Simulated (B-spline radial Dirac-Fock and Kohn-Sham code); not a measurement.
**The N-like isoelectronic sequence (7 electrons), Z = 74 to 84**

These are calculated numbers from a B-spline atomic structure program; the model is ΔSCF Dirac-Fock with Breit, self-energy and vacuum polarisation, finite nucleus, configuration average. Binding energies in eV, tabulated ground configurations ([He] 2s2 2p3 throughout). Correlation energy is missing from these numbers.

```
  ion        1s       2s  outermost level  NIST ionisation energy
 W⁶⁷⁺   76745.0  18398.0     17126.1 (2p)              16588 ± 11
Re⁶⁸⁺   79076.1  18986.3     17646.4 (2p)              17120 ± 50
Os⁶⁹⁺   81451.6  19586.8     18175.7 (2p)              17620 ± 50
Ir⁷⁰⁺   83873.2  20199.9     18714.2 (2p)              18120 ± 60
Pt⁷¹⁺         ?        ?                ?                       ?
Au⁷²⁺   88855.7  21464.9     19818.8 (2p)              19150 ± 70
Hg⁷³⁺   91418.2  22117.2     20385.1 (2p)              19680 ± 90
Tl⁷⁴⁺   94029.8  22783.2     20961.0 (2p)              20210 ± 90
Pb⁷⁵⁺   96690.8  23463.1     21546.6 (2p)             20750 ± 100
Bi⁷⁶⁺   99402.6  24157.2     22141.8 (2p)             21300 ± 110
Po⁷⁷⁺  102165.4  24865.7     22747.0 (2p)             21860 ± 120
```

Problem. Fill in the row of Pt⁷¹⁺.

Solution. 1s 86340.8, 2s 20825.8, outermost 19261.8 (2p), NIST 18630 ± 60 eV.

NIST's values are for the lowest levels; a dash marks a value that is missing or belongs to another shell. Their kind here: semi-empirical, theoretical. Where a p, d or f shell is open in either ion the computed value averages over both j values and all terms, while the table refers to the lowest levels; that difference holds spin-orbit splitting (largest in heavy or highly charged ions), term energies where several electrons share open shells, and correlation, and it can reach 10 % or more.
